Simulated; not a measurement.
All-electron atom: No I in [Rn] 5f14 7s1 7p1 (not the ground configuration).

All-electron calculation, Dirac Kohn-Sham, PBE, spin-unpolarised, spherical densities, point nucleus; open shells fill j = l - 1/2 first. Program: a radial shooting solver on a logarithmic mesh with Libxc functionals.

Energy parts (hartree):
total: -36811.9566
kinetic: 48536.5972
electron-nucleus: -98279.7899
Hartree: 13515.4128
exchange-correlation: -584.1767

Orbitals (lengths in bohr, moments of r in powers of bohr):
| orbital | occ. | eigenvalue (hartree) | <r> |
|---|---|---|---|
| 1s1/2 | 2 | -5512.419 | 0.01157 |
| 2s1/2 | 2 | -1072.250 | 0.04770 |
| 2p1/2 | 2 | -1036.378 | 0.03802 |
| 2p3/2 | 4 | -797.5117 | 0.04974 |
| 3s1/2 | 2 | -279.0692 | 0.1251 |
| 3p1/2 | 2 | -262.9393 | 0.1168 |
| 3p3/2 | 4 | -206.4154 | 0.1377 |
| 3d3/2 | 4 | -182.3081 | 0.1180 |
| 3d5/2 | 6 | -171.6523 | 0.1240 |
| 4s1/2 | 2 | -75.08909 | 0.2695 |
| 4p1/2 | 2 | -67.64183 | 0.2665 |
| 4p3/2 | 4 | -52.16086 | 0.3060 |
| 4d3/2 | 4 | -40.78594 | 0.2991 |
| 4d5/2 | 6 | -38.07848 | 0.3103 |
| 4f5/2 | 6 | -23.08904 | 0.2921 |
| 4f7/2 | 8 | -22.32808 | 0.2974 |
| 5s1/2 | 2 | -17.36179 | 0.5454 |
| 5p1/2 | 2 | -14.26817 | 0.5611 |
| 5p3/2 | 4 | -10.19368 | 0.6439 |
| 5d3/2 | 4 | -5.76511 | 0.7009 |
| 5d5/2 | 6 | -5.16928 | 0.7290 |
| 5f5/2 | 6 | -0.30654 | 1.037 |
| 5f7/2 | 8 | -0.22086 | 1.084 |
| 6s1/2 | 2 | -2.39017 | 1.207 |
| 6p1/2 | 2 | -1.47200 | 1.348 |
| 6p3/2 | 4 | -0.86445 | 1.650 |
| 7s1/2 | 1 | -0.18333 | 3.667 |
| 7p1/2 | 1 | -0.07045 | 5.073 |
| 7p3/2 | 0 | -0.04436 | 6.287 |

The highest occupied level is 7p1/2 at -1.917 eV. The density falls to 0.001 e/bohr^3 at r = 5.12 bohr.

Run time: the calculation behind this needed 0.19 s on one thread (processor not recorded).
